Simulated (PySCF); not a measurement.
## Es⁵⁹⁺: ionisation energy

Es⁵⁹⁺ [Kr] 4d4 (5D) → Es⁶⁰⁺ [Kr] 4d3 (4F), as a difference of total energies. All numbers are calculated (PySCF 2.14, scalar relativity by spin-free X2C-1e, in an even-tempered Gaussian basis (18 s from 9.2 bohr⁻², ratio 2.5; 14 p from 12 bohr⁻², ratio 2.5; 8 d from 12 bohr⁻², ratio 2.5; 4 f from 50 bohr⁻², ratio 2.7; 3 g from 76 bohr⁻², ratio 2.7)). Correlated levels: outer shells: [Ar] 3d10 frozen; virtual orbitals above 40 to 60 times the deepest correlated orbital energy dropped. The calculations carry no spin-orbit coupling.

```
                method  ionisation energy (eV)
                   UHF                  3823.0
                   LDA                  3824.1
                   PBE                  3823.9
                  PBE0                  3824.2
                r2SCAN                  3823.9
    MP2 (outer shells)                  3823.0
SCS-MP2 (outer shells)                  3822.7
```

Spin-orbit coupling is strong in these open shells (close to jj coupling). The scalar numbers leave it out and a first-order estimate fails, so it can dominate the gap to the real levels.

Breit and QED terms and the two-electron picture change are absent.

For comparison: 3866 ± 7 eV (theoretical estimate listed by NIST; NIST Atomic Spectra Database, ionization energies).
